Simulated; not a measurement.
Geometry optimisation, RKS PBE0-D4/def2-SVP.

Input:

```yaml
crystal:
  periodic: [false, false, false]
  atoms:
    - { symbol: B, position_ang: [-1.5702, -1.3953, 0.7166] }
    - { symbol: O, position_ang: [-0.6527, -1.8732, -0.2563] }
    - { symbol: Sn, position_ang: [0.9211, -0.7215, -0.0509] }
    - { symbol: O, position_ang: [1.7438, -0.9054, 1.7968] }
    - { symbol: C, position_ang: [0.4417, 1.299, -0.406] }
    - { symbol: C, position_ang: [-0.0808, 1.6953, -1.5568] }
    - { symbol: H, position_ang: [-1.6287, -1.7831, 1.8066] }
    - { symbol: H, position_ang: [-2.3378, -0.4869, 0.3735] }
    - { symbol: H, position_ang: [2.1787, -1.1961, -1.1494] }
    - { symbol: H, position_ang: [1.0369, -0.4101, 2.3918] }
    - { symbol: H, position_ang: [0.5894, 2.0385, 0.4177] }
    - { symbol: H, position_ang: [-0.2276, 0.9595, -2.3258] }
    - { symbol: H, position_ang: [-0.3933, 2.7445, -1.7431] }
basis:
  gaussian: { orbitals: def2-SVP }
hamiltonian:
  xc: pbe0
  dispersion: d4
relax:
  f_tol: 0.02
  max_steps: 40
scf:
  lower_state_search: "off"
```

Command:

```bash
$ dft run input.yaml --threads 2 --pin off --max-ram 3072MiB --backend cpu --events-out ev --progress --plain --runs-dir out
```

**Question.** Where does it end, and by what steps?

**Answer.** It did not converge within its limit. After 39 steps the energy has fallen by 1.104 eV; H10 moved furthest, 1.32 Å.

```
step  energy less start (eV)  largest force component (eV/Å)  accepted
   0                  0.0000                           3.191       yes
   2                 -0.6011                           1.201       yes
   4                 -0.7854                           0.298       yes
   6                 -0.8537                           0.597       yes
   8                 -0.9247                           1.207       yes
  10                 -1.0497                           0.155       yes
  12                 -1.0687                           0.317       yes
  14                 -1.0719                           0.266       yes
  16                 -1.0854                           0.035       yes
  18                 -1.0629                           0.937        no
  20                 -1.0893                           0.095       yes
  22                 -1.0526                           0.747        no
  24                 -1.0960                           0.094       yes
  26                 -1.0983                           0.122       yes
  28                 -1.1012                           0.067       yes
  30                 -1.1020                           0.036       yes
  32                 -1.1029                           0.087       yes
  34                 -1.1033                           0.057       yes
  36                 -1.1038                           0.032       yes
  38                 -1.1038                           0.073        no
  39                 -1.1042                           0.030       yes
```

```xyz
13
Properties=species:S:1:pos:R:3
B -1.801 -1.470 0.993
O -0.573 -1.823 0.593
Sn 0.878 -0.529 0.042
O 1.919 -0.253 1.699
C 0.084 1.347 -0.522
C 0.222 1.817 -1.764
H -2.572 -2.349 1.329
H -2.158 -0.298 1.018
H 1.764 -1.386 -1.143
H 2.146 -1.080 2.139
H -0.444 1.933 0.238
H 0.743 1.263 -2.553
H -0.185 2.793 -2.056
```

Run time: 4.5 min on 2 threads of Arm Neoverse N1 (shared host), peak memory 0.34 GiB.
